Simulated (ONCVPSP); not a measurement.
**Pseudopotential generation for Bk: ONCV, PBE, scalar-relativistic.**

berkelium (Bk), optimised norm-conserving Vanderbilt (ONCV), made with ONCVPSP 4.0.1 (PBE, scalar-relativistic). Core [Xe] 4f14 5d10, reference 5f9 6s2 6p6 7s2. Waves: 6s+7s: rc 2.45 bohr, ncon 5, nbas 9, qcut 4.8 1/bohr, 2 projectors; 6p: rc 2.30 bohr, ncon 4, nbas 7, qcut 5.4 1/bohr, 1 projector; d scattering state at 0.11 Ha: rc 2.20 bohr, ncon 4, nbas 8, qcut 4.5 1/bohr, 2 projectors, debl 3 Ha; 5f: rc 1.25 bohr, ncon 4, nbas 9, qcut 16.2 1/bohr, 2 projectors, debl 2.2 Ha. Local part: polynomial inside 0.90 bohr (lpopt 5, dvloc0 0 Ha). Core correction: Teter function, fcfact 5, rcfact 1.25.

In the d channel the program set the typed energies aside and used 0.050, 3.050 Ha.

Estimate the cutoffs (Ha) at which the residual kinetic energy of the hardest occupied pseudo-wave falls to 1 and 0.1 mHa per electron.

80 Ha and 93 Ha.

Does the potential have ghost states?

Ghosts flagged at negative energy: s at -436.3 eV, p at -278.5 eV, d at -3.5 eV (a further GHOST(-) flag falls on a real empty level of the atom); GHOST(+) flagged for s at 93.9 eV. A true bound ghost makes a file unfit for plane-wave use.

Which valence shell sets the plane-wave cutoff?

5f: 80 Ha for 1 mHa per electron, against 9 Ha for 6p.

Its largest configuration-test error is -12 meV (5f9 6s2 6p6 7s0). 2 of 4 tests not solved or not reliable.

Cost: the ONCVPSP run behind this took 4.7 s of wall time on one thread (processor not recorded).
